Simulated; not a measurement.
The structure below was handed to an optimiser as a first guess. W(O)F3 (intended: SMILES [O]=[W]([F])([F])[F]), every atom displaced at random, sigma 0.20 A.

```xyz
5

W      0.3137     0.1374     0.1744
O      1.2784     0.9327    -1.0418
F      0.8585    -1.6681     0.8266
F     -1.3587    -0.9924     0.1019
F     -1.0919     1.5904    -0.0611
```
Charge 0, spin multiplicity 2.

Describe the outcome of relaxing it with PBE0/def2-TZVP with def2 ECPs, unrestricted.

After 10 energy evaluations the energy has fallen by 51.9 kcal/mol and the intended bonds are there. The end point (Cs): minimum.

Final geometry:
```xyz
5

W      0.0695     0.0452    -0.0104
O      1.2326     0.5922    -1.1042
F      1.0044    -1.1714     1.0144
F     -1.4277    -1.0434    -0.2863
F     -0.8787     1.5775     0.3866
```

At the end point <S²> = 0.75. Spin–orbit coupling is left out, which matters for heavy atoms. The multiplicity was held at 2; other spin states were not compared, and one may lie lower. Bonds are judged by distance (1.2 times the sum of covalent radii, 1.32 for bridging hydrogen, 1.5 where pieces are held stiffly; atoms across a flat four-ring of two O, N, S or halogen bridges, and doubly bridged s-block atoms, are not joined).
